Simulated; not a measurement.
Born–Oppenheimer molecular dynamics of C$_{2}$H$_{3}$SSi (7 atoms, charge -1, multiplicity 1). It starts at the highest image of a converged band. Of that band: Neighbouring images differ by up to 1.4 eV, so the band resolves the path poorly. A vibrational analysis at the climbing image gives one clearly imaginary mode, 1279i cm⁻¹: a first-order saddle point.

All numbers below come from an electronic-structure code, RKS B3LYP-D4/def2-SVP.

```yaml
ensemble: NVE (velocity Verlet)
time_step: 0.5 fs
steps_asked: 200
starting_velocities_drawn_for: 100 K
seed: 11922
```

First frame:

```xyz
7
Properties=species:S:1:pos:R:3
C 0.400 0.978 0.083
C -0.155 0.050 -0.785
Si 0.122 -1.763 -1.052
S -1.005 -2.508 0.532
H 0.016 2.020 0.184
H -0.718 0.387 0.365
H 1.340 0.836 0.674
```

Question: How far do the bonds stretch over the last three quarters of this one trajectory? (Pairs bonded in most of those frames.)

Answer: 
```json
{"bond": "C1–C2", "mean (Å)": "1.476", "spread (Å)": "0.036", "shortest": "1.42", "longest": "1.54"}
{"bond": "C1–H5", "mean (Å)": "1.118", "spread (Å)": "0.014", "shortest": "1.09", "longest": "1.16"}
{"bond": "C1–H6", "mean (Å)": "1.124", "spread (Å)": "0.019", "shortest": "1.09", "longest": "1.18"}
{"bond": "C1–H7", "mean (Å)": "1.120", "spread (Å)": "0.008", "shortest": "1.10", "longest": "1.13"}
{"bond": "C2–Si3", "mean (Å)": "1.778", "spread (Å)": "0.035", "shortest": "1.71", "longest": "1.84"}
{"bond": "Si3–S4", "mean (Å)": "2.119", "spread (Å)": "0.023", "shortest": "2.09", "longest": "2.19"}
```

Mean temperature of the second half: 741 K. The conserved energy stayed within 0.089 meV per atom of its start (net change -0.044 meV per atom), so the integration is sound. The kinetic energy rose, since the run started high on the potential surface and went downhill. A run of 0.1 ps of so small a system gives no equilibrium averages. The orbitals stay closed-shell, which can raise the energy where a bond breaks towards radicals; this wasn't checked here. Limits of this set-up: an anion without diffuse functions.

Run time: 7.7 min on 1 thread of Arm Neoverse V2 (shared host), peak memory 0.15 GiB.
